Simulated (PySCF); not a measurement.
Precursor series Zn OH-N(CH3)2. Gas-phase values, no solvent. One relaxed conformer stands for each flexible species; it need not be the lowest.

The HOMO from two functionals at the same geometries (BP86-D3(BJ)/def2-SVP), both in PySCF: PBE-D3(BJ)/def2-TZVP and B3LYP-D3(BJ)/def2-TZVP. B3LYP has the VWN-RPA correlation part, as in Gaussian. 

| species | PBE-D3(BJ)/def2-TZVP (eV) | B3LYP-D3(BJ)/def2-TZVP (eV) |
|---|---|---|
| 0 of 2 OH replaced by N(CH3)2 | -6.75 | -8.16 |
| 1 of 2 OH replaced by N(CH3)2 ([Zn(OH)(N(CH3)2)]) | -4.72 | -5.77 |
| 2 of 2 OH replaced by N(CH3)2 | -4.52 | -5.55 |

Over these rows, drawn at random from the members with no instability flagged (it was tested for open shells, ions and some series alone), PBE minus B3LYP-D3(BJ): mean +1.16 eV, from +1.03 eV to +1.40 eV.
